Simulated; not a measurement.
Results of a calculation; reference values are marked as such.
A nucleus of charge 92.9 with 92 electrons, 92 electrons, occupied as [Rn] 5f4 6d1 7s1. Level of theory: Dirac Kohn-Sham, PBE, spin-unpolarised, spherical densities, point nucleus; open shells are shared between the two j in proportion to 2j + 1 (a radial shooting solver on a logarithmic mesh with Libxc functionals).

Radial electron density D(r) = 4 pi r^2 rho(r):

r (bohr),D(r) (e/bohr)
0.002271,64.62
0.003102,87.47
0.004272,112.6
0.005883,134.1
0.008037,144.6
0.01107,140.7
0.01524,129.2
0.02082,129.9
0.02867,155.3
0.03949,179.8
0.05395,165.8
0.07429,145.6
0.1023,169.6
0.1398,160.1
0.1925,110.4
0.2651,124.4
0.3621,102.6
0.4987,49.96
0.6868,38.88
0.9458,24.42
1.292,13.43
1.779,7.629
2.45,2.953
3.348,1.021
4.61,0.3388
6.349,0.06082
8.673,0.003922

D(r) has 4 maxima, at r = 0.00864, 0.0414, 0.116, 0.287 bohr, and minima at 0.0177, 0.0731, 0.205 bohr, inside which lie 2.07, 10.88, 30.14 electrons.

Time and hardware: the calculation behind this took 0.23 s of wall time on one thread (processor not recorded).
